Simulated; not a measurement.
Reactions of C$_{3}$H$_{5}$NO, SMILES `NC=CC=O`.

Program: an electronic-structure code. Geometries: PBE0-D4/def2-TZVP. ΔE: electronic, gas phase. CCSD(T)/CBS is the MP2 limit (def2-TZVPP, def2-QZVPP) plus CCSD(T) − MP2 in def2-TZVPP, frozen cores. This one scheme is used for every species. Double bonds are as drawn, so ΔE can hold a change between cis and trans. DFT in def2-TZVPP. One conformer a species, not always the lowest.

```json
{"reaction": "`N/C=C/C=O` → `COC=C=N`", "B2PLYP (eV)": "1.80", "CCSD/CBS(def2) (eV)": "1.76", "CCSD(T)/CBS(def2) (eV)": "1.77"}
{"reaction": "`N/C=C/C=O` + `OB(O)Cl` → `O[B-]1(Cl)OC=CC=[O+]1` + NH₃", "B2PLYP (eV)": "0.13", "CCSD/CBS(def2) (eV)": "0.06", "CCSD(T)/CBS(def2) (eV)": "-0.01"}
{"reaction": "`N/C=C/C=O` + `OB(O)O` → `O[B-]1(O)OC=CC=[O+]1` + NH₃", "B2PLYP (eV)": "0.44", "CCSD/CBS(def2) (eV)": "0.42", "CCSD(T)/CBS(def2) (eV)": "0.35"}
{"reaction": "`N/C=C/C=O` → `NCC=C=O`", "B2PLYP (eV)": "0.61", "CCSD/CBS(def2) (eV)": "0.55", "CCSD(T)/CBS(def2) (eV)": "0.56"}
{"reaction": "`N/C=C/C=O` + H₂S → `N/C=C\\S` + `C=O`", "B2PLYP (eV)": "0.74", "CCSD/CBS(def2) (eV)": "0.64", "CCSD(T)/CBS(def2) (eV)": "0.65"}
```

Largest T1 diagnostic: 0.017, for `O[B-]1(O)OC=CC=[O+]1`.

Wall-clock times of runs on species here: PBE0-D4/def2-TZVP vibrational analysis (9 runs), 2.9 s to 4 min each. They ran on 2 to 8 threads of various AMD EPYC and Arm Neoverse processors (where recorded). Some shared hosts; development build.
